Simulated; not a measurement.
Reactions of `OB(O)Br`.

Calculated with an electronic-structure code (gas phase, PBE0-D4/def2-TZVP geometries, no zero-point term in ΔE). CCSD(T)/CBS adds triple-zeta CCSD(T) − MP2 to the extrapolated MP2 energy (def2 sets, frozen cores). This one scheme is used for every species, atoms too. Functionals use def2-TZVPP. Open shells (•) are unrestricted, without spin–orbit coupling. Spin–orbit coupling would lower the free atoms: a little for B, O; clearly for Br. Elements past krypton have def2 core potentials. Bonds to Br, Se, Te are less sure, by a few kJ/mol each and by 10 to 20 or more in all where they break to atoms, as the def2 sets lack core-valence functions. Scalar relativity is left out up to krypton. Each species was taken in one conformer, which may not be the lowest.

| reaction | PBE0-D4 (eV) | CCSD(T)/CBS(def2) (eV) |
| --- | --- | --- |
| `OB(O)Br` + `CC` → `CCB(O)Br` + H₂O | 1.30 | 1.25 |
| `OB(O)Br` + H₂Te → `OB(O)[TeH]` + HBr | 0.44 | 0.42 |
| `OB(O)Br` + `FC(F)(F)[SeH]` → `OB(O)[Se]C(F)(F)F` + HBr | 0.17 | 0.17 |
| `OB(O)Br` + CH₃OH → `COB(O)Br` + H₂O | -0.04 | -0.09 |
| `OB(O)Br` + `CCC(C)=O` → `CCB(O)Br` + `CC(=O)O` | 0.79 | 0.88 |
| `OB(O)Br` + `O[SiH3]` → `OB(Br)O[SiH3]` + H₂O | -0.05 | -0.10 |
| `OB(O)Br` → B• + Br• + 2 H• + 2 O• | 25.27 | 25.38 |
| `OB(O)Br` + H₂S → `OB(O)S` + HBr | 0.21 | 0.23 |
| `OB(O)Br` → `O[B]Br`• + `[OH]`• | 6.38 | 6.57 |
| `OB(O)Br` + CH₄ → `CB(O)Br` + H₂O | 1.18 | 1.16 |

Largest T1 diagnostic: 0.015, for `CC(=O)O`.

Wall times of runs on species here (2 to 13 atoms): PBE0-D4/def2-TZVPP single point (21 runs), 0.2 to 6.5 s each on 2 to 4 threads, plus one NVIDIA H100 GPU for one of the runs; PBE0-D4/def2-TZVP vibrational analysis (20 runs), 0.8 s to 2.9 min each on 2 to 4 threads, plus one NVIDIA H100 GPU for one of the runs. They ran on various AMD EPYC, Arm Neoverse and Intel Xeon processors (where recorded). Some hosts and some GPUs were shared, and the program was a development build.
